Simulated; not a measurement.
Values are calculated unless marked as measured or tabulated.
Neutral tennessine, configuration [Rn] 5f14 6d10 7s2 7p5 (a chosen configuration; the ground configuration is not known). Level of theory: scalar-relativistic Kohn-Sham, PBEsol, spin-polarised, spherical densities, finite nucleus; open shells are filled with parallel spins first (spin-orbit coupling, left out, can overturn this in heavy ions); Fermi nuclear charge, rms radius 6.13 fm (estimated from 0.836 A^(1/3) + 0.57 fm) (a radial shooting solver on a logarithmic mesh with Libxc functionals).

Normalised radial functions P(r) = r R(r), r in bohr:

r,6d down,7p up
0.001114,0.0001,0.0031
0.001533,0.0001,0.0049
0.002095,0.0003,0.0078
0.002885,0.0007,0.0123
0.003973,0.0015,0.0191
0.005428,0.0033,0.0288
0.007475,0.0072,0.0424
0.01029,0.0155,0.0592
0.01406,0.0316,0.0760
0.01937,0.0625,0.0862
0.02646,0.1132,0.0767
0.03644,0.1866,0.0336
0.05018,0.2596,-0.0418
0.06855,0.2708,-0.1075
0.0944,0.1372,-0.0915
0.13,-0.1472,0.0391
0.1776,-0.3656,0.1537
0.2446,-0.2061,0.0602
0.3368,0.3017,-0.1726
0.4601,0.5309,-0.1637
0.6337,0.0429,0.1612
0.8727,-0.7199,0.3246
1.192,-1.0149,0.0301
1.642,-0.7583,-0.4460
2.261,-0.3531,-0.6792
3.089,-0.1077,-0.5872
4.254,-0.0188,-0.3364
5.858,-0.0016,-0.1271
8.003,-0.0001,-0.0312

6d down: eigenvalue -31.123 eV, 3 radial nodes at r = 0.112, 0.281, 0.645 bohr, <r> = 1.35 bohr, 90 % of the charge inside 1.97 bohr. 7p up: eigenvalue -6.441 eV, 5 radial nodes at r = 0.0425, 0.120, 0.266, 0.549, 1.22 bohr, <r> = 2.84 bohr, 90 % of the charge inside 4.20 bohr.

The run behind this took 0.38 s of wall time on one thread (processor not recorded).
